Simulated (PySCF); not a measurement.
How the electrostatic solvation energy scales with the dielectric constant

System: CH7GeN (SMILES [CH3][GeH2][NH2]), singlet, geometry from GFN2-xTB. Level: PBE/6-31G* in PySCF. Sums are taken with unrounded values, so a last digit can differ.

IEF-PCM at a fixed geometry gives E(solvent) - E(gas) = -3.90 kcal/mol in dimethylsulfoxide (ε = 46.826). Other solvents: methanol (ε = 32.613), 2-propanol (ε = 19.264), toluene (ε = 2.3741).

**Question.** Estimate the other solvents by scaling with f(ε) = (ε - 1)/(2ε + 1) (Onsager, for a dipole).

**Answer.** f = 0.4842 for dimethylsulfoxide; each estimate is -3.90 × f(ε)/0.4842.
| solvent | f(ε) | estimate (kcal/mol) | IEF-PCM run (kcal/mol) |
|---|---|---|---|
| methanol | 0.4774 | -3.84 | -3.83 |
| 2-propanol | 0.4621 | -3.72 | -3.69 |
| toluene | 0.2390 | -1.92 | -1.75 |
The scaling leaves out higher multipoles, the cavity's shape and the solute's polarisation. Cavity and dispersion terms are in neither column.
